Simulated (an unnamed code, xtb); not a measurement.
Isomers of C2H10Si2. All species are isolated molecules in the gas phase. One relaxed conformer stands for each flexible species; it need not be the lowest. Strings in code marks are SMILES.

Quantity: electronic energy of isomers of C2H10Si2 relative to `C[SiH2]C[SiH3]` (C–Si–C–Si torsion 59°), in kcal/mol.

Level 1: frozen-core MP2/cc-pVTZ // TPSSh-D3(BJ)/def2-TZVP (unnamed code)
Level 2: HF/cc-pVTZ // TPSSh-D3(BJ)/def2-TZVP (unnamed code)
Level 3: GFN2-xTB (xtb)

| species | level 1 | level 2 | level 3 |
|---|---|---|---|
| `[SiH3]CC[SiH3]` (Si–C–C–Si torsion 180°) | 15.6 | 14.4 | -3.21 |
| `C[SiH](C)[SiH3]` | 1.69 | 1.67 | 6.36 |
| `CC([SiH3])[SiH3]` | 13.4 | 13.8 | -2.63 |
| `CC[SiH2][SiH3]` (C–C–Si–Si torsion 60°) | 13.9 | 12.7 | 2.50 |
| `C[SiH2][SiH2]C` (C–Si–Si–C torsion 180°) | 2.42 | 1.85 | 6.25 |
